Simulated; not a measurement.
Consider the formal exchange of groups at the Si–N bond: `N[SiH2]B(O)O` + CH₄ → `C[SiH2]B(O)O` + NH₃.

Calculated with an electronic-structure code (gas phase, PBE0-D4/def2-TZVP geometries, no zero-point term in ΔE). CCSD(T)/CBS is the MP2 limit (def2-TZVPP, def2-QZVPP) plus CCSD(T) − MP2 in def2-TZVPP, frozen cores. This one scheme is used for every species. Each species was taken in one conformer, which may not be the lowest.

```
       species  SCS-MP2/def2-TZVPP energy (Eh)
`N[SiH2]B(O)O`                      -522.44115
           CH₄                       -40.42031
`C[SiH2]B(O)O`                      -506.38155
           NH₃                       -56.45777
```

Problem. Work out ΔE.

Solution. ΔE = (-506.38155) + (-56.45777) − (-522.44115) − (-40.42031) = 0.02214 Eh = +58.1 kJ/mol. CCSD(T)/CBS gives +54.2 kJ/mol.

Largest T1 diagnostic among the species: 0.013.

In def2-TZVPP, CCSD(T) changes the Hartree–Fock value by −6.7 kJ/mol (the triples alone add −0.5 kJ/mol) and MP2 changes it by −4.4 kJ/mol.

Wall-clock times of runs on species here: CCSD(T)/def2-TZVPP single point (4 runs), 0.55 s to 3.6 min each. They ran on 2 to 4 threads of various AMD EPYC and Arm Neoverse processors (where recorded). Some shared hosts; development build.
